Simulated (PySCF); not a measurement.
The complex cis-[VF2(CN)4]3- (charge -3) contains V(III), shell d2. The structure is a PBE0-D3(BJ)/def2-SVP, IEF-PCM water geometry optimised for multiplicity 3; coordination octahedral, point group C2v, metal–donor distances 1.84–2.19 Å.

```
11

V     0.000    0.000    0.000
F     1.835   -0.161    0.000
C    -2.179   -0.166    0.000
N    -3.348   -0.200    0.000
F    -0.161    1.835    0.000
C    -0.166   -2.179    0.000
N    -0.200   -3.348    0.000
C    -0.041   -0.041    2.172
N    -0.049   -0.049    3.342
C    -0.041   -0.041   -2.172
N    -0.049   -0.049   -3.342
```

Method (PySCF 2.14, density fitting): CASSCF(2,5) with orbitals averaged over the states of highest spin, strongly contracted NEVPT2 on the averaged canonical orbitals; basis x2c-TZVPall on the metal, x2c-SVPall elsewhere; spin-free X2C; IEF-PCM water; spin-orbit coupling by state interaction with the mean-field operator over all roots.

Problem. What is the ground state?

Solution. 3B2 (from 3T1g) (S = 1, orbital degeneracy 1), with 2.0 electrons in the lower (t2g-type) set and 0.0 in the upper (eg-type) set, by NEVPT2.

Problem. List the excited states of the same spin.

Solution. By NEVPT2, the lowest six: 3B1 (from 3T1g) at 3349 cm⁻¹; 3A2 (from 3T1g) at 4201 cm⁻¹; 3A2 (from 3T2g) at 21321 cm⁻¹ (469 nm); 3B1 (from 3T2g) at 21509 cm⁻¹ (465 nm); 3A1 (from 3T2g) at 22917 cm⁻¹ (436 nm); 3B1 (from 3T1g) at 29252 cm⁻¹ (342 nm). The strongest, at 21321 cm⁻¹, has f = 7.0e-05.

Problem. Which is the lowest state of another spin?

Solution. 1A1 (from 1T2g) at 10911 cm⁻¹ by NEVPT2; CASSCF alone puts it at 13075 cm⁻¹ above the same ground state.

Problem. Give the fitted ligand-field and repulsion parameters.

Solution. At CASSCF level (the NEVPT2 levels don't fit a ligand-field model well): orbital energies 0, 844, 3679, 18645, 21813 cm⁻¹; 10Dq = 18722 cm⁻¹ (difference of the means of two sets cut by energy, which in a strongly distorted field needn't be the cubic ones); B = 939 cm⁻¹; C = 3542 cm⁻¹; B over its free-ion value at the same level 0.864; rms of the fit 146 cm⁻¹; ζ = 188 cm⁻¹ (free ion 209).

Problem. What are the magnetic parameters?

Solution. The ground multiplet follows a spin Hamiltonian with S = 1, g = 1.882, 1.896, 1.999, D = 6.18 cm⁻¹, E/|D| = 0.05 (spin-orbit part alone); the lowest levels hold 100 % of the spin-free ground state. μeff is 2.81 μB at 300 K and 2.65 μB at 10 K; the spin-only value is 2.83 μB.

NEVPT2 lifts 3A2 (from 3T1g) from 3073 to 4201 cm⁻¹; on the d shell alone such lifts tend to overshoot. NEVPT2 on the d shell alone tends to put d–d bands too high for such charged or covalently bound ions.

The job took 22 s on one thread of Arm Neoverse V2 (shared host), with 188 basis functions and a peak of 0.85 GiB, launched as `OMP_NUM_THREADS=1 python lf_run.py task.json out`.
